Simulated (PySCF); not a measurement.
**At(61+): ionisation energy**

At(61+) [Ar] 3d6 (5D) → At(62+) [Ar] 3d5 (6S), as a difference of total energies. All numbers are calculated (PySCF 2.14, scalar relativity by spin-free X2C-1e, in an even-tempered Gaussian basis (17 s from 17 bohr⁻², ratio 2.5; 13 p from 23 bohr⁻², ratio 2.5; 7 d from 23 bohr⁻², ratio 2.5; 4 f from 85 bohr⁻², ratio 2.7; 3 g from 130 bohr⁻², ratio 2.7)). Correlated levels: outer shells: [Ne] frozen; virtual orbitals above 40 to 60 times the deepest correlated orbital energy dropped. The calculations carry no spin-orbit coupling.

```
                method  ionisation energy (eV)
                   UHF                  6640.1
                   LDA                  6641.4
                   PBE                  6643.4
                  PBE0                  6643.1
                r2SCAN                  6643.9
                  TPSS                  6642.9
                 TPSSh                  6642.9
    MP2 (outer shells)                  6641.4
SCS-MP2 (outer shells)                  6641.6
```

Spin-orbit coupling is strong in these open shells (close to jj coupling). The scalar numbers leave it out and a first-order estimate fails, so it can dominate the gap to the real levels.

Breit and QED terms and the two-electron picture change are absent.

For comparison: 6604 ± 12 eV (theoretical estimate listed by NIST; NIST Atomic Spectra Database, ionization energies).
